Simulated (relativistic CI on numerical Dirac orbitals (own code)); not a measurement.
Level scheme of No XIV

Calculated at this level of theory: Dirac-Coulomb-Breit CI, orbitals from a KLI potential per configuration, model QED (radiative potential, 1s self-energy scaled to tabulated hydrogen-like ionisation energies), unscaled Slater integrals (own radial code, finite nucleus).

CI space (outside the closed core [Xe] 4f14 5d10 6s2): 5f⁷6p², 5f⁸7s. The list is cut by size and lacks configurations that can hold low levels.

```csv
No.,Configuration,Term,J,E (eV),%,Next component (%),Landé g,Lifetime (s)
1,5f⁷6p²,¹⁰P°,7/2,0.0000,22,19 ⁸S°,1.858,
2,5f⁷6p²,⁴H°,7/2,3.1834,12,9 ²G°,1.179,2.72e-03
3,5f⁷6p²,⁶D°,5/2,4.7659,17,12 ⁶P°,1.515,1.26e-03
4,5f⁷6p²,⁶I°,9/2,5.1520,16,12 ⁴H°,1.098,4.65e-03
5,5f⁷6p²,⁶I°,7/2,5.1529,21,14 ⁴H°,1.033,2.26e-03
6,5f⁷6p²,⁶P°,3/2,5.7061,26,18 ⁸D°,2.034,4.91e-02
7,5f⁷6p²,⁶I°,17/2,5.8327,25,21 ⁴K°,1.191,
8,5f⁷6p²,⁶I°,11/2,6.0825,18,10 ⁴H°,1.087,5.23e-02
9,5f⁷6p²,⁶I°,13/2,6.4093,16,10 ⁴I°,1.137,1.01e+00
10,5f⁷6p²,⁶I°,9/2,6.5299,12,11 ⁶D°,1.203,5.10e-03
11,5f⁷6p²,⁶I°,15/2,6.6540,22,11 ⁴K°,1.195,9.69e-02
12,5f⁷6p²,⁴D°,7/2,6.9812,14,10 ⁶D°,1.355,1.70e-03
13,5f⁷6p²,⁴G°,5/2,7.3570,14,13 ⁶H°,1.015,1.81e-03
14,5f⁷6p²,⁶G°,11/2,7.7343,15,11 ⁶F°,1.257,2.11e-02
15,5f⁷6p²,⁶I°,7/2,7.8988,13,8 ⁸K°,1.068,1.35e-03
16,5f⁷6p²,⁴F°,9/2,7.9850,13,12 ⁶D°,1.248,4.31e-03
17,5f⁷6p²,⁶D°,5/2,8.1336,13,13 ⁶P°,1.506,1.23e-03
18,5f⁷6p²,⁶G°,3/2,8.2146,24,18 ⁴F°,0.640,4.67e-03
19,5f⁷6p²,⁶D°,1/2,8.2722,44,32 ⁸F°,3.049,2.68e-03
20,5f⁷6p²,⁴N°,17/2,8.3456,20,14 ²M°,1.027,3.56e-03
21,5f⁷6p²,⁶D°,3/2,8.4298,18,16 ⁶P°,1.774,2.07e-03
22,5f⁷6p²,⁴H°,13/2,8.5064,14,12 ⁶H°,1.158,1.39e-02
23,5f⁷6p²,⁴G°,11/2,8.6401,15,11 ²H°,1.133,3.61e-03
24,5f⁷6p²,⁶G°,13/2,8.8516,15,13 ⁴H°,1.189,5.81e-03
25,5f⁷6p²,⁴G°,7/2,8.9757,14,12 ⁴F°,1.074,4.24e-03
26,5f⁷6p²,⁶F°,1/2,9.1368,39,32 ⁴D°,-0.265,7.37e-03
27,5f⁷6p²,⁶H°,9/2,9.3549,10,10 ⁴G°,1.158,2.23e-03
28,5f⁷6p²,⁴I°,15/2,9.5600,17,12 ⁶H°,1.140,4.62e-03
29,5f⁷6p²,⁶G°,7/2,9.6385,13,8 ⁸H°,1.166,1.06e-03
30,5f⁷6p²,⁴G°,9/2,9.7388,13,12 ²H°,1.066,8.32e-03
31,5f⁷6p²,⁴N°,19/2,9.7534,17,15 ⁴L°,1.042,6.45e-03
32,5f⁷6p²,⁴L°,13/2,9.8277,19,12 ⁴H°,1.041,2.73e-03
33,5f⁷6p²,⁴G°,5/2,9.9195,19,17 ⁶H°,0.748,2.88e-03
34,5f⁷6p²,⁴N°,23/2,10.0156,28,19 ²O°,1.074,
35,5f⁷6p²,⁴K°,11/2,10.1200,20,11 ²I°,1.034,1.81e-03
36,5f⁷6p²,⁶F°,5/2,10.2512,14,12 ⁴F°,1.089,3.65e-03
37,5f⁷6p²,⁴L°,15/2,10.2725,18,11 ⁴K°,1.036,2.10e-03
38,5f⁷6p²,⁴H°,7/2,10.4029,17,12 ²G°,1.118,7.85e-04
39,5f⁷6p²,⁴H°,11/2,10.4769,15,13 ⁶H°,1.126,2.59e-03
40,5f⁷6p²,⁴N°,21/2,10.4866,22,14 ⁴M°,1.057,2.04e-01
41,5f⁷6p²,⁶F°,3/2,10.4931,14,13 ⁴D°,1.055,2.22e-03
42,5f⁷6p²,⁴H°,9/2,10.5770,15,11 ⁴I°,1.044,1.73e-03
43,5f⁷6p²,⁶F°,3/2,10.6691,16,12 ⁴D°,1.211,1.43e-03
44,5f⁷6p²,⁴F°,5/2,10.7930,13,13 ⁴G°,1.000,1.62e-03
45,5f⁷6p²,⁶H°,7/2,10.9961,13,13 ⁴G°,1.016,1.53e-03
```

Energies count from the lowest computed level; ° marks odd parity; lifetimes are radiative, by E1, M1, E2, M2, E3 decay to levels of this space only; some are left blank where a channel outside the calculation adds to the decay or the decay crosses a small, uncertain gap.

The mean weight of the leading LS term, summed over parents, in these 45 levels is 18 %, and that of the leading jj configuration (from the same eigenvectors) 59 %, so jj coupling describes them better and the LS labels are nominal.

At this charge energies of transitions that change n are usually good to better than 1 %, and those within a shell (Δn = 0) to a few per cent. Terms inside the open d or f shell come out 10 to 20 % too wide with unscaled integrals. Levels and lines within the n = 5 or 6 shells can be off by up to 10 % or somewhat more, and those that change n by about 2 %, since core polarisation is missing.

LS names give the leading component of a level, which can be under half, so a name can repeat, a term be missing and a line seem to break the LS rules.

Time and hardware: the calculation behind this needed 25 s of wall time on one thread (processor not recorded).
